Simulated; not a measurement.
Ligand exchange: SiH3Br + GaH2(SH) → SiH3(SH) + GaH2Br

Species: SiH3Br `[SiH3]Br`, singlet; GaH2(SH), singlet; SiH3(SH) (sulfanylsilane), singlet; GaH2Br `[GaH2][Br]`, singlet. The partners trade Br for SH: Si–Br and Ga–SH bonds give way to Si–SH and Ga–Br.

Shapes, held fixed at every level: PBE0-D4/def2-TZVP. Programs: an electronic-structure code. The zero-point and thermal change to 298 K, harmonic and unscaled (PBE0-D4/def2-TZVP), is -0.4 kJ/mol.

| level | kind | ΔH(298 K) (kJ/mol) | less CCSD(T)/def2-TZVPP | core time (sum over the molecules) |
| --- | --- | --- | --- | --- |
| HF/def2-SVP | Hartree–Fock | -7.2 | -5.4 | – |
| PBE-D4/def2-TZVPP | GGA | -0.7 | +1.1 | 11 s |
| PBE0-D4/def2-TZVPP | global hybrid | -2.3 | -0.5 | 14 s |
| r2SCAN0-D4/def2-TZVPP | global hybrid | -2.2 | -0.4 | 24 s |
| wB97X-V/def2-TZVPP | range-separated hybrid | -2.9 | -1.1 | 34 s |
| B2PLYP/def2-TZVPP | double hybrid | -1.8 | 0.0 | 20 s |
| CCSD(T)/def2-TZVPP | coupled cluster or CI | -1.8 | 0.0 | 81 s |

The highest level, CCSD(T)/def2-TZVPP, gives ΔH(298 K) = -1.8 kJ/mol; the levels span -7.2 to -0.7. That is about zero within the method's error. The column of differences is taken from that level and isn't an error. No measured value is set beside it here. Relativity is left out for Br, Ga unless named. Correlated rows may include outer-core shells of Br, Ga, which these sets cover unevenly. Core time is wall time times threads, on shared x86 and Arm servers, and rough.

Timing: 32 timed runs behind this (inputs of 4 to 6 atoms) took 0.45 to 30 s of wall time each (median 2.4 s), on 2 to 4 threads of Arm Neoverse V1 (where recorded). Among them: CCSD(T)/def2-SVP single point (4 runs), 0.45 to 1.6 s each; PBE0-D4/def2-TZVP vibrational analysis (4 runs), 20 to 30 s each. This isn't a like-for-like benchmark. Some hosts were shared, and the program was a development build.
